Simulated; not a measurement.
`COC(CCl)(OC)OC` + `C=C[SiH3]` → `C=C([SiH3])CCl` + `COC(OC)OC`  (formal exchange of groups at a C–C bond)

Gas-phase electronic energies from the program, PBE0-D4/def2-TZVP geometries. CBS: MP2 limit from def2 TZ/QZ plus the TZ coupled-cluster correction, frozen cores. Functionals use def2-TZVPP. One conformer a species, not always the lowest.

Is it downhill or uphill in electronic energy at CCSD(T)/CBS, and by how much? (An estimate is asked.)

The program gave: Nearly level: ΔE = -2.0 kJ/mol.

What do these levels give: r2SCAN-D4, ωB97X-V, B2PLYP, CCSD/def2-TZVPP, MP2/def2-QZVPP, MP2/CBS(def2)? (Estimate.)

Computed: r2SCAN-D4 -4.9, ωB97X-V -1.4, B2PLYP -9.8, CCSD/def2-TZVPP -3.3, MP2/def2-QZVPP -4.3, MP2/CBS(def2) -4.0 kJ/mol.

Largest T1 diagnostic among the species: 0.011.

From PBE to PBE0 (25 % exact exchange), in def2-TZVPP and without D4, ΔE moves by +3.3 kJ/mol. In def2-TZVPP, CCSD(T) changes the Hartree–Fock value by +8.6 kJ/mol (the triples alone add +1.2 kJ/mol) and MP2 changes it by +6.5 kJ/mol. The D4 term adds +7.1 kJ/mol with B3LYP and +4.3 kJ/mol with PBE0; it sums over pairs of atoms, weighted by their polarisabilities, and B3LYP, whose exchange is more repulsive, gets the larger term.

B3LYP here is the variant with VWN-RPA as its local correlation; programs differ in this.

Wall times of runs on species here (9 to 20 atoms): PBE0-D4/def2-TZVPP single point (4 runs), 1.9 to 4.3 s each on 2 to 4 threads, plus one NVIDIA H100 GPU for 2 of the runs; PBE0-D4/def2-TZVP vibrational analysis, 65 s on 2 threads. They ran on AMD EPYC 7R13 or AMD EPYC 7R43 (where recorded). Some hosts and some GPUs were shared, and the program was a development build.
